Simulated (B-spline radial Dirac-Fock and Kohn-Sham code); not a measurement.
# Cf⁷⁹⁺: scattering cross sections and density moments

System: Cf⁷⁹⁺, 1s2 2s2 2p6 3s2 3p6 3d1.

The computed values come from an atomic code on a B-spline grid: Dirac-Fock orbitals of the configuration average with a finite nucleus.

```
Sum of ⟨r⟩                          : 1.561 bohr
Sum of ⟨r²⟩                         : 0.1942 bohr²
Sum of ⟨1/r⟩                        : 623.27 per bohr
Langevin diamagnetic susceptibility : -0.154 × 10⁻⁶ cm³/mol
Lamb shielding (α²/3)Σ⟨1/r⟩         : 11060 ppm
```

Coherent scattering is the Thomson cross section weighted by f₀², without anomalous dispersion; incoherent scattering is Klein-Nishina weighted by S. The Lamb formula is the non-relativistic shielding expression. Electron correlation is left out. A dash stands where the photon energy is too low for the impulse approximation behind that column.

```tsv
hν (keV)	coherent (b)	incoherent (b)	incoherent per electron (b)
2	239.7	–	–
5	237.2	–	–
10	228.9	–	–
17.4793	208.5	–	–
20	200.3	–	–
100	48.45	4.986	0.262
200	17.51	5.620	0.296
1000	1.051	3.813	0.201
```

Incoherent scattering overtakes coherent scattering between 200 and 1000 keV.
